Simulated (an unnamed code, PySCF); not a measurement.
C6H5O, SMILES c1[c]cccc1O, multiplicity 2. Atoms are numbered in the order given.

```xyz
12

O      0.0317    -2.2641     0.0000
C     -0.0029    -0.9170     0.0000
C     -1.2635    -0.2941     0.0000
C     -1.2675     1.0779     0.0000
C     -0.1675     1.9074     0.0000
C      1.0743     1.2605     0.0000
C      1.1574    -0.1314     0.0000
H      0.9486    -2.5593     0.0000
H     -2.1688    -0.9058     0.0000
H     -0.2432     2.9968     0.0000
H      1.9946     1.8514     0.0000
H      2.1370    -0.6190     0.0000
```
Charge 0, spin multiplicity 2.

Geometry: PBE0-D3(BJ)/def2-SVP. The isomer is the one that the SMILES or the coordinates give; other isomers of the formula were not compared. The values are those of a single conformer.

Two levels are set side by side: PBE-D3(BJ)/def2-SVP (unnamed code) and PBE0-D3(BJ)/def2-SVP (unnamed code). Each level has its own optimised geometry; the coordinates shown are those of the second. Frequencies come from the Hessian of PySCF at each geometry. Differences are taken from unrounded values.

| quantity | PBE0-D3(BJ) | PBE-D3(BJ) | PBE-D3(BJ) minus PBE0-D3(BJ) |
|---|---|---|---|
| mean bond length (Å) | 1.253 | 1.263 | 0.010 |
| bond O1–C2 (Å) | 1.348 | 1.360 | 0.012 |
| bond C2–C3 (Å) | 1.406 | 1.418 | 0.012 |
| bond C2–C7 (Å) | 1.401 | 1.412 | 0.011 |
| bond C3–C4 (Å) | 1.372 | 1.379 | 0.007 |
| bond C4–C5 (Å) | 1.378 | 1.386 | 0.008 |
| bond C5–C6 (Å) | 1.400 | 1.412 | 0.012 |
| bond C6–C7 (Å) | 1.394 | 1.403 | 0.009 |
| bond O1–H8 (Å) | 0.963 | 0.975 | 0.012 |
| bond C3–H9 (Å) | 1.093 | 1.101 | 0.008 |
| bond C5–H10 (Å) | 1.092 | 1.100 | 0.008 |
| bond C6–H11 (Å) | 1.094 | 1.102 | 0.008 |
| bond C7–H12 (Å) | 1.094 | 1.102 | 0.008 |
| highest harmonic wavenumber (cm⁻¹) | 3882 | 3698 | -184 |
| mean harmonic wavenumber (cm⁻¹) | 1354 | 1305 | -49 |
| zero-point energy (kcal/mol) | 58.08 | 55.99 | -2.09 |

Exact exchange shortens and stiffens bonds; PBE has none. Differences between two approximate levels are no errors against the true value.
